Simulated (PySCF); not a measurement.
In(H)2(Me)(SH2) (CH7InS), SMILES S.[CH3][InH2] (of its parts, which are bonded in the computed structure), neutral, multiplicity 1.

The structure is a stationary point at PBE-D3(BJ)/def2-SVP. The def2 effective core potentials stand for the cores of In; spin–orbit coupling is left out.

These are PBE-D3(BJ)/def2-SVP in PySCF values and carry that method's errors.

Frequencies are harmonic and unscaled.

```json
[
 {"mode": "1", "ν (cm⁻¹)": "47", "IR (km/mol)": "15.5", "Raman (Å⁴/amu)": "1.2", "depolarisation": "0.75", "moving atoms (share of kinetic energy)": "H 95 %"},
 {"mode": "2", "ν (cm⁻¹)": "76", "IR (km/mol)": "0.1", "Raman (Å⁴/amu)": "0.1", "depolarisation": "0.75", "moving atoms (share of kinetic energy)": "H 98 %"},
 {"mode": "3", "ν (cm⁻¹)": "78", "IR (km/mol)": "2.5", "Raman (Å⁴/amu)": "2.7", "depolarisation": "0.70", "moving atoms (share of kinetic energy)": "C 47 %, H 26 %, S 17 %, In 11 %"},
 {"mode": "4", "ν (cm⁻¹)": "140", "IR (km/mol)": "5.9", "Raman (Å⁴/amu)": "0.2", "depolarisation": "0.02", "moving atoms (share of kinetic energy)": "S 75 %, In 21 %"},
 {"mode": "5", "ν (cm⁻¹)": "224", "IR (km/mol)": "10.4", "Raman (Å⁴/amu)": "2.7", "depolarisation": "0.75", "moving atoms (share of kinetic energy)": "H 99 %"},
 {"mode": "6", "ν (cm⁻¹)": "318", "IR (km/mol)": "25.4", "Raman (Å⁴/amu)": "7.7", "depolarisation": "0.75", "moving atoms (share of kinetic energy)": "H 97 %"},
 {"mode": "7", "ν (cm⁻¹)": "336", "IR (km/mol)": "8.5", "Raman (Å⁴/amu)": "3.7", "depolarisation": "0.73", "moving atoms (share of kinetic energy)": "H 92 %"},
 {"mode": "8", "ν (cm⁻¹)": "437", "IR (km/mol)": "0.2", "Raman (Å⁴/amu)": "27.5", "depolarisation": "0.75", "moving atoms (share of kinetic energy)": "H 97 %"},
 {"mode": "9", "ν (cm⁻¹)": "465", "IR (km/mol)": "42.1", "Raman (Å⁴/amu)": "16.6", "depolarisation": "0.12", "moving atoms (share of kinetic energy)": "C 67 %, H 20 %, In 12 %"},
 {"mode": "10", "ν (cm⁻¹)": "495", "IR (km/mol)": "122.8", "Raman (Å⁴/amu)": "10.3", "depolarisation": "0.73", "moving atoms (share of kinetic energy)": "H 98 %"},
 {"mode": "11", "ν (cm⁻¹)": "587", "IR (km/mol)": "127.0", "Raman (Å⁴/amu)": "29.3", "depolarisation": "0.67", "moving atoms (share of kinetic energy)": "H 97 %"},
 {"mode": "12", "ν (cm⁻¹)": "667", "IR (km/mol)": "94.1", "Raman (Å⁴/amu)": "1.7", "depolarisation": "0.67", "moving atoms (share of kinetic energy)": "H 83 %, C 15 %"},
 {"mode": "13", "ν (cm⁻¹)": "697", "IR (km/mol)": "61.8", "Raman (Å⁴/amu)": "2.6", "depolarisation": "0.75", "moving atoms (share of kinetic energy)": "H 83 %, C 16 %"},
 {"mode": "14", "ν (cm⁻¹)": "1130", "IR (km/mol)": "0.1", "Raman (Å⁴/amu)": "8.1", "depolarisation": "0.13", "moving atoms (share of kinetic energy)": "H 82 %, C 18 %"},
 {"mode": "15", "ν (cm⁻¹)": "1141", "IR (km/mol)": "1.2", "Raman (Å⁴/amu)": "16.1", "depolarisation": "0.72", "moving atoms (share of kinetic energy)": "H 97 %"},
 {"mode": "16", "ν (cm⁻¹)": "1383", "IR (km/mol)": "1.5", "Raman (Å⁴/amu)": "8.3", "depolarisation": "0.71", "moving atoms (share of kinetic energy)": "H 95 %"},
 {"mode": "17", "ν (cm⁻¹)": "1387", "IR (km/mol)": "0.8", "Raman (Å⁴/amu)": "11.1", "depolarisation": "0.75", "moving atoms (share of kinetic energy)": "H 95 %"},
 {"mode": "18", "ν (cm⁻¹)": "1689", "IR (km/mol)": "319.3", "Raman (Å⁴/amu)": "97.0", "depolarisation": "0.71", "moving atoms (share of kinetic energy)": "H 99 %"},
 {"mode": "19", "ν (cm⁻¹)": "1689", "IR (km/mol)": "152.3", "Raman (Å⁴/amu)": "273.5", "depolarisation": "0.08", "moving atoms (share of kinetic energy)": "H 100 %"},
 {"mode": "20", "ν (cm⁻¹)": "2615", "IR (km/mol)": "2.6", "Raman (Å⁴/amu)": "112.3", "depolarisation": "0.07", "moving atoms (share of kinetic energy)": "H 97 %"},
 {"mode": "21", "ν (cm⁻¹)": "2639", "IR (km/mol)": "1.4", "Raman (Å⁴/amu)": "67.9", "depolarisation": "0.75", "moving atoms (share of kinetic energy)": "H 97 %"},
 {"mode": "22", "ν (cm⁻¹)": "2973", "IR (km/mol)": "13.5", "Raman (Å⁴/amu)": "146.9", "depolarisation": "0.01", "moving atoms (share of kinetic energy)": "H 97 %"},
 {"mode": "23", "ν (cm⁻¹)": "3076", "IR (km/mol)": "8.6", "Raman (Å⁴/amu)": "109.4", "depolarisation": "0.74", "moving atoms (share of kinetic energy)": "H 91 %, C 9 %"},
 {"mode": "24", "ν (cm⁻¹)": "3084", "IR (km/mol)": "10.7", "Raman (Å⁴/amu)": "81.1", "depolarisation": "0.75", "moving atoms (share of kinetic energy)": "H 90 %, C 10 %"}
]
```
